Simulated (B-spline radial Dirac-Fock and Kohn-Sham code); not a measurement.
Electron momentum distribution of Cm⁺: Compton profiles

System: Cm⁺ in the configuration [Rn] 5f6 7s2 7p1 (not the ground configuration).

Input file task.json (cfg lists n, l and occupation; rrms is the nuclear radius in fm):

```json
{"items": [{
  "Z": 96,
  "q": 1,
  "cfg": [[1, 0, 2], [2, 0, 2], [2, 1, 6], [3, 0, 2], [3, 1, 6], [3, 2, 10], [4, 0, 2], [4, 1, 6], [4, 2, 10], [4, 3, 14], [5, 0, 2], [5, 1, 6], [5, 2, 10], [5, 3, 6], [6, 0, 2], [6, 1, 6], [7, 0, 2], [7, 1, 1]],
  "A": 247,
  "rrms": 5.8153,
  "do": ["scatter"],
  "s": [0.0, 0.04, 0.05, 0.06, 0.08, 0.1, 0.13, 0.17, 0.22, 0.28, 0.36, 0.46, 0.6, 0.77, 0.98, 1.26, 1.63, 2.09, 2.69, 3.45, 4.44, 5.71, 7.34],
  "pz": [0, 0.1, 0.14, 0.21, 0.3, 0.43, 0.62, 0.89, 1.3, 1.8, 2.6, 3.8, 5.5, 7.9, 11.0, 16.0, 23.0, 34.0, 48.0, 70.0, 100.0],
  "hv_scatter": [1000, 5000, 10000, 17479.3, 20000, 30000, 50000, 500000]
}]}
```

Launch: `python xray_run.py task.json out`

Method: the impulse approximation on relativistic Hartree-Fock (Dirac-Fock) wave functions, averaged over the configuration. Computed with an atomic code on a B-spline grid. pz is in atomic units of momentum; subshell profiles are per electron, for a selection of subshells; open shells are spread over both j values by their weights.

```tsv
pz	J total	J 2s1/2	J 3d3/2	J 5f7/2	J 7p3/2
0	13.13	0.0250	0.0230	0.154	1.09
0.1	12.90	0.0250	0.0230	0.154	1.08
0.14	12.68	0.0250	0.0230	0.154	1.07
0.21	12.16	0.0250	0.0230	0.154	1.00
0.3	11.35	0.0250	0.0230	0.154	0.829
0.43	10.21	0.0250	0.0230	0.154	0.493
0.62	9.083	0.0250	0.0230	0.154	0.145
0.89	8.181	0.0249	0.0230	0.154	0.0392
1.3	6.948	0.0249	0.0230	0.149	0.0309
1.8	5.859	0.0248	0.0230	0.134	0.00905
2.6	4.763	0.0246	0.0230	0.0938	0.00222
3.8	3.319	0.0241	0.0230	0.0405	0.00141
5.5	2.263	0.0231	0.0230	0.00869	0.000254
7.9	1.601	0.0212	0.0226	0.00189	0.000183
11	0.9897	0.0183	0.0212	0.00167	4.20e-05
16	0.5110	0.0130	0.0163	0.000730	2.17e-05
23	0.2468	0.00686	0.00848	0.000139	6.11e-06
34	0.09939	0.00194	0.00222	1.06e-05	1.55e-06
48	0.04016	0.000645	0.000386	< 1e-6	1.09e-06
70	0.01422	0.000572	3.50e-05	< 1e-6	< 1e-6
100	0.005284	0.000364	2.74e-06	< 1e-6	< 1e-6
```

J(0) = 13.13. The 7s1/2 subshell gives the largest part, 21 %.

Mean momentum ⟨p⟩ by subshell (a.u.): 1s1/2 121, 2s1/2 43.0, 2p1/2 55.5, 2p3/2 43.5, 3s1/2 21.1, 3p1/2 25.1, 3p3/2 21.5, 3d3/2 25.8, 3d5/2 24.8, 4s1/2 11.3, 4p1/2 12.8, 4p3/2 11.3, 4d3/2 12.7, 4d5/2 12.3, 4f5/2 13.5, 4f7/2 13.3, 5s1/2 5.77, 5p1/2 6.21, 5p3/2 5.52, 5d3/2 5.64, 5d5/2 5.43, 5f5/2 4.48, 5f7/2 4.37, 6s1/2 2.52, 6p1/2 2.57, 6p3/2 2.17, 7s1/2 0.841, 7p1/2 0.794, 7p3/2 0.716.
